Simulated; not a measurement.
Consider the formal exchange of groups at the Si–O bond: `O[SiH](O)F` + `CC[SiH](Cl)Cl` → `O[SiH](F)[SiH](Cl)Cl` + ethanol.

Calculated with an electronic-structure code (gas phase, PBE0-D4/def2-TZVP geometries, no zero-point term in ΔE). CCSD(T)/CBS adds triple-zeta CCSD(T) − MP2 to the extrapolated MP2 energy (def2 sets, frozen cores). This one scheme is used for every species. One conformer a species, not always the lowest.

```csv
level,ΔE (eV)
HF/def2-SVP,2.24
MP2/def2-SVP,2.33
CCSD/def2-SVP,2.19
HF/def2-TZVPP,2.43
```

(1) What does CCSD(T)/CBS give? (Best estimate.)

Largest T1 diagnostic among the species: 0.011.

## Answers

(1) Computed: +2.38 eV. The listed levels differ from it by -0.14, -0.05, -0.19, 0.05 eV.

At CCSD(T), def2-SVP lies −0.21 eV from the extrapolated value and def2-TZVPP −0.00 eV. From PBE to PBE0 (25 % exact exchange), in def2-TZVPP and without D4, ΔE moves by +0.13 eV.

CCSD(T)/CBS has its own doubt, a few kJ/mol and more with outer-core shells, so smaller differences from it don't rank the levels.

Wall times of runs on species here (7 to 11 atoms): PBE0-D4/def2-TZVPP single point (4 runs), 1.7 to 13 s each on 2 to 4 threads; PBE0-D4/def2-TZVP vibrational analysis (2 runs), 54 to 63 s each on 2 threads. The processor was Arm Neoverse V1 (where recorded). Some hosts were shared with other jobs. The program was a development build.
